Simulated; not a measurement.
Reactions of C₃H₇NSi (`C=C[SiH]1CN1`).

Gas-phase electronic energies from the program, PBE0-D4/def2-TZVP geometries. CCSD(T)/CBS is the MP2 limit (def2-TZVPP, def2-QZVPP) plus CCSD(T) − MP2 in def2-TZVPP, frozen cores. This one scheme is used for every species. Functionals use def2-TZVPP. For Ga, Ge, Se outer-core shells are correlated without core-valence functions, which leaves a few kJ/mol of doubt a bond. Scalar relativity is left out up to krypton. Each species was taken in one conformer, which may not be the lowest.

```
                                                                reaction  PBE-D4 (kJ/mol)  CCSD/CBS(def2) (kJ/mol)
            `C=C[SiH]1CN1` + `N=C[SeH]` → `C=C/N=C\[SeH]` + `C1N[SiH2]1`               20                       35
                         `C=C[SiH]1CN1` + `CNP` → `P[SiH]1CN1` + `C=CNC`              -34                       -9
                                       `C=C[SiH]1CN1` → `C=C=C(N)[SiH3]`               38                       50
                             `C=C[SiH]1CN1` + PH₃ → `P[SiH]1CN1` + `C=C`              -25                      -20
   `C=C[SiH]1CN1` + `[NH2][GeH2][F]` → `C=C[NH][GeH2][F]` + `C1N[SiH2]1`               36                       46
                       `C=C[SiH]1CN1` + GeH₄ → `[GeH3][SiH]1CN1` + `C=C`              -21                      -17
                       `C=C[SiH]1CN1` + `BNCS` → `SC[SiH]1CN1` + `BNC=C`              -36                      -30
`C=C[SiH]1CN1` + `[Cl][GaH][GeH3]` → `Cl[SiH]1CN1` + `C=[CH][GaH][GeH3]`               38                       33
       `C=C[SiH]1CN1` + `N[Si](N)(O)O` → `O[SiH]1CN1` + `C=C[Si](N)(N)O`                8                        8
           `C=C[SiH]1CN1` + `BN[SiH2]Cl` → `BN[SiH]1CN1` + `C=C[SiH2]Cl`               -5                       -9
```

Problem. Give the CCSD(T)/CBS values in the same order. (Best estimate.)

Solution. Computed: 31, -12, 50, -20, 46, -17, -30, 32, 8, -8 kJ/mol.

Largest T1 diagnostic: 0.014, for `P[SiH]1CN1`.

Wall times of runs on species here (4 to 14 atoms): PBE-D4/def2-TZVPP single point (26 runs), 0.65 to 4 s each on 2 to 4 threads, plus one NVIDIA H100 GPU for one of the runs; CCSD(T)/def2-QZVPP single point (4 runs), 7 to 33 s each on 2 threads, plus one NVIDIA H100 GPU for 2 of the runs; PBE0-D4/def2-TZVP relaxation (26 runs), 2.5 to 74 s each on 2 to 4 threads, plus one NVIDIA H100 GPU for one of the runs; PBE0-D4/def2-TZVP vibrational analysis (19 runs), 8.5 s to 3.3 min each on 2 to 4 threads. They ran on various AMD EPYC, Arm Neoverse and Intel Xeon processors (where recorded). Some hosts and some GPUs were shared, and the program was a development build.
